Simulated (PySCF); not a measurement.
Members of one family of related compounds. The calculation used PySCF 2.14.0, density-fitted response routines, TDDFT B3LYP/def2-SVPD, vertical, gas phase, core orbitals frozen in the response. Geometries: GFN2-xTB; one conformer of each isolated species. Triplets are in the Tamm–Dancoff approximation.

Question: Rank by computed LUMO energy, highest first.
A. `ClC(C(C)=C)=O`
B. `C#CCC(=O)Cl`
C. `O=C(Cl)C1CCCC1`
D. `C(=O)(CC=C)Cl`
E. `O=C(Cl)c1cccs1`
F. `COCC(=O)Cl`
G. `O=C(Cl)C1=CCCC1`

Answer: C (-1.33 eV), D (-1.48 eV), F (-1.61 eV), B (-1.74 eV), G (-2.31 eV), A (-2.50 eV), E (-2.64 eV).

| SMILES | LUMO (eV) | f (S1) | HOMO (eV) | T1 (eV) | first f ≥ 0.01 (nm) | S1 mainly |
| --- | --- | --- | --- | --- | --- | --- |
| O=C(Cl)C1CCCC1 | -1.33 | 0.000 | -8.21 | 4.65 | 186 | H→L (97%) |
| C=CCC(=O)Cl | -1.48 | 0.001 | -7.90 | 4.55 | 175 | H-1→L (68%) |
| COCC(=O)Cl | -1.61 | 0.001 | -7.87 | 4.46 | 174 | H→L (84%) |
| C#CCC(=O)Cl | -1.74 | 0.006 | -8.07 | 4.43 | 212 | H→L (76%) |
| O=C(Cl)C1=CCCC1 | -2.31 | 0.001 | -7.67 | 3.33 | 246 | H-1→L (96%) |
| C=C(C)C(=O)Cl | -2.50 | 0.000 | -8.16 | 3.42 | 226 | H-1→L (95%) |
| O=C(Cl)c1cccs1 | -2.64 | 0.000 | -7.60 | 3.16 | 269 | H-2→L (96%) |

H and L stand for HOMO and LUMO.

- `O=C(Cl)C1CCCC1`: S1 has the pattern of n→π* at C=O.
- `C=CCC(=O)Cl`: Löwdin shares by element: HOMO carbon 78% or more (atoms not listed hold the other 22%); LUMO carbon 49% or more, oxygen 33%, chlorine 11%.
- `COCC(=O)Cl`: Löwdin shares by element: HOMO oxygen 57%, carbon 9% or more, chlorine 9% (atoms not listed hold the other 25%); LUMO carbon 48% or more, oxygen 33% or more, chlorine 11%.
- `C#CCC(=O)Cl`: Löwdin shares by element: HOMO carbon 56% or more, oxygen 18%, chlorine 11%; LUMO carbon 46% or more, oxygen 32%, chlorine 11%.
- `O=C(Cl)C1=CCCC1`: Löwdin shares by element: HOMO carbon 68% or more (atoms not listed hold the other 32%); LUMO carbon 60% or more, oxygen 22% (atoms not listed hold the other 18%).
- `C=C(C)C(=O)Cl`: Löwdin shares by element: HOMO carbon 71% or more, oxygen 12% (atoms not listed hold the other 17%); LUMO carbon 63% or more, oxygen 20% (atoms not listed hold the other 17%).
- `O=C(Cl)c1cccs1`: Löwdin shares by element: HOMO carbon 75% or more (atoms not listed hold the other 25%); LUMO carbon 47% or more, oxygen 16% (atoms not listed hold the other 37%).

Run times: 7 timed runs behind this (TDDFT B3LYP/def2-SVPD; inputs of 9 to 17 atoms) took 14 to 81 s of wall time each (median 41 s), on one thread of various Arm Neoverse processors (where recorded). Some hosts were shared with other jobs.
